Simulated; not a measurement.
Which is lower?

The two ends of one reaction step of CH₈N₂Si, closed shell (PBE0-D4/def2-TZVP).

A:

Si1  (0.057, 0.707, 0.691)
N2  (1.636, -0.366, 0.997)
N3  (-0.463, -0.168, -0.544)
C4  (-1.531, -0.252, -1.478)
H5  (1.443, -1.011, 0.220)
H6  (0.723, 2.053, 0.583)
H7  (-0.514, 0.670, 2.084)
H8  (1.656, -0.869, 1.879)
H9  (2.522, 0.108, 0.857)
H10  (-1.616, 0.629, -2.133)
H11  (-1.394, -1.113, -2.147)
H12  (-2.519, -0.388, -1.009)
(Å)

B:

```xyz
12
angstrom
Si 0.4040 0.5990 0.6523
N 1.7543 -0.1855 1.3522
N -0.1043 -0.3182 -0.6983
C -1.4434 -0.3411 -1.2394
H 0.6044 -0.6316 -1.3430
H 0.9057 1.9832 0.3943
H -0.8326 0.7171 1.4815
H 1.6927 -1.1200 1.7208
H 2.4793 0.3506 1.7980
H -1.5922 0.3609 -2.0699
H -1.7122 -1.3418 -1.5930
H -2.1557 -0.0728 -0.4555
```

Basis: def2-TZVPP; cores frozen in the correlated methods. B3LYP uses VWN-RPA correlation.

Question: Which structure is lower at CCSD(T), and by how much? (To be estimated.)

Answer: Computed: B, by 205.9 kJ/mol (electronic energy, against the other). By their contacts, A is CH₈N₂Si ([CH3][N][SiH2][NH3]) and B is CH₈N₂Si ([CH3][NH][SiH2][NH2]).

All methods give the same order:

```tsv
method	E(B) − E(A) (kJ/mol)
SPW92	-184.5
PBE-D4	-184.5
BLYP-D4	-187.4
r2SCAN-D4	-198.3
B97M-V	-198.0
PBE0-D4	-200.8
B3LYP-D4	-201.1
r2SCAN0-D4	-208.8
BHLYP-D4	-218.3
CAM-B3LYP-D4	-210.5
wB97X-V	-211.6
wB97M-V	-206.7
B2PLYP	-202.3
PBE-QIDH	-208.5
RPA on PBE	-203.5
HF	-237.4
MP2	-203.2
CCSD	-212.9
CCSD(T)	-205.9
```

T1 diagnostic: at most 0.014.

Labels in which every atom is bracketed show which atoms are joined, not bond orders.

For scale, one of the runs: CCSD(T)/def2-TZVPP, 247 basis functions, launched by `dft run in.yaml --threads 4 --pin off --events-out ev --progress --plain --max-ram 9574MiB`. The run took 100 s on 4 CPU threads of an Arm Neoverse V2 (shared host), with 5.1 GiB of host memory at its peak.
